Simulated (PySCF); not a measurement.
**Working out the ionisation energy of Nb**

Nb [Kr] 4d4 5s1 (6D) → Nb⁺ [Kr] 4d4 (5D). Computed with PySCF 2.14 in ANO-R3, with the spin-free X2C one-electron Hamiltonian (Gaussian nucleus). Frozen: [Kr]. Energies in hartree (1 hartree = 27.21139 eV):

| part | Nb (lower) | Nb⁺ (upper) |
| --- | --- | --- |
| UHF | -3817.276168 | -3817.056070 |
| CCSD correlation | -0.063206 | -0.043595 |
| (T) | -0.001922 | -0.000745 |

Q: What does Hartree-Fock give?

A: (-3817.056070) − (-3817.276168) = 0.220098 hartree = 5.989 eV.

Q: What do CCSD and CCSD(T) give?

A: The CCSD correlation energies differ by 0.019611 hartree = 0.534 eV and the triples by 0.001177 hartree = 0.032 eV, so CCSD gives 6.523 eV and CCSD(T) 6.555 eV.

Measured between the centres of the two terms (NIST): 6.776 eV, so CCSD(T) (valence) is off by -0.221 eV.

What remains against the reference includes basis incompleteness, the frozen core and higher excitations.
